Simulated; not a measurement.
Ts, configuration [Rn] 5f14 6d10 7s1 7p5 6f1 (a chosen configuration; the ground configuration is not known). All-electron calculation, Dirac Kohn-Sham, PBE, spin-unpolarised, spherical densities, finite nucleus; open shells are shared between the two j in proportion to 2j + 1; Fermi nuclear charge, rms radius 6.13 fm (estimated from 0.836 A^(1/3) + 0.57 fm). Program: a radial shooting solver on a logarithmic mesh with Libxc functionals.

Normalised radial functions P(r) = r R(r) (large component), r in bohr:

r,6d3/2,6f5/2
0.00275,0.0012,0.0000
0.004005,0.0027,0.0000
0.005787,0.0060,0.0000
0.008428,0.0136,0.0000
0.01218,0.0297,0.0000
0.01759,0.0624,0.0000
0.02562,0.1232,0.0002
0.03702,0.2092,0.0005
0.05392,0.2823,0.0012
0.07791,0.2306,0.0027
0.1135,-0.0467,0.0049
0.1639,-0.3567,0.0057
0.2388,-0.2101,0.0021
0.345,0.3818,-0.0051
0.4985,0.4613,-0.0087
0.726,-0.3679,-0.0022
1.049,-1.0103,0.0101
1.528,-0.8252,0.0211
2.207,-0.3437,0.0296
3.215,-0.0709,0.0412
4.645,-0.0065,0.0623
6.765,-0.0002,0.1037
9.775,0.0000,0.1818
14.12,0.0000,0.2699
20.57,0.0000,0.2312
29.72,0.0000,0.0692
43.28,0.0000,0.0065

6d3/2: eigenvalue -42.514 eV, 3 radial nodes at r = 0.108, 0.274, 0.630 bohr, <r> = 1.30 bohr, 90 % of the charge inside 1.89 bohr. 6f5/2: eigenvalue -0.426 eV, 2 radial nodes at r = 0.269, 0.780 bohr, <r> = 16.7 bohr, 90 % of the charge inside 23.5 bohr.

Time and hardware: the run behind this took 0.2 s (wall time) on one thread (processor not recorded).
